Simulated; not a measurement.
The numbers below are computed, except where a source is named.
Neutral nobelium inside a hard spherical wall (all orbitals vanish at R), configuration held at [Rn] 5f14 7s2 and not refilled when levels cross. Level of theory: scalar-relativistic Kohn-Sham, PBEsol, spin-unpolarised, spherical densities, finite nucleus; Fermi nuclear charge, rms radius 5.9 fm (estimated from 0.836 A^(1/3) + 0.57 fm) (a radial shooting solver on a logarithmic mesh with Libxc functionals). Eigenvalues in eV, with the zero of energy where the potential of the charges vanishes at infinity; a dash marks a level that is unbound or too diffuse for the functional's potential to be trusted. A positive occupied level is held by the wall or, in an anion where self-interaction has pushed it up, behind a barrier. The pressure on the wall is -dE/dV.

R (bohr)	E (hartree)	kinetic (hartree)	e(6s)	e(6p)	e(5f)	e(7s)	e(7p, empty)	e(6d, empty)	pressure (GPa)
free	-36533.2955	45139.822	-63.750	-25.715	-5.852	-4.144	-0.761	-	0
20	-36533.2955	45139.822	-63.750	-25.715	-5.852	-4.144	-0.758	-0.269	< 0.0001
15	-36533.2955	45139.822	-63.749	-25.714	-5.851	-4.143	-0.732	-0.255	< 0.0001
12	-36533.2953	45139.824	-63.733	-25.698	-5.835	-4.130	-0.625	-0.205	0.00283
6	-36533.2199	45140.283	-62.017	-24.030	-4.143	-2.158	3.898	2.021	4.98
5	-36533.0808	45140.949	-60.469	-22.578	-2.596	0.445	8.813	4.147	21.8
4	-36532.6030	45143.120	-57.109	-19.486	0.880	7.699	21.184	9.066	130
3.5	-36531.9240	45146.187	-53.639	-16.200	4.621	16.389	34.731	14.333	382
2.5	-36525.7753	45172.257	-34.451	4.892	26.417	74.703	113.86	46.302	5580
2	-36511.1115	45228.506	-3.559	43.949	59.374	177.84	240.17	101.82	30700
1.5	-36450.1633	45444.353	101.61	181.15	148.21	491.41	601.47	279.52	257000

Cost: 11 timed runs behind this needed 0.13 to 0.19 s of wall time each (median 0.18 s), on one thread (processor not recorded).
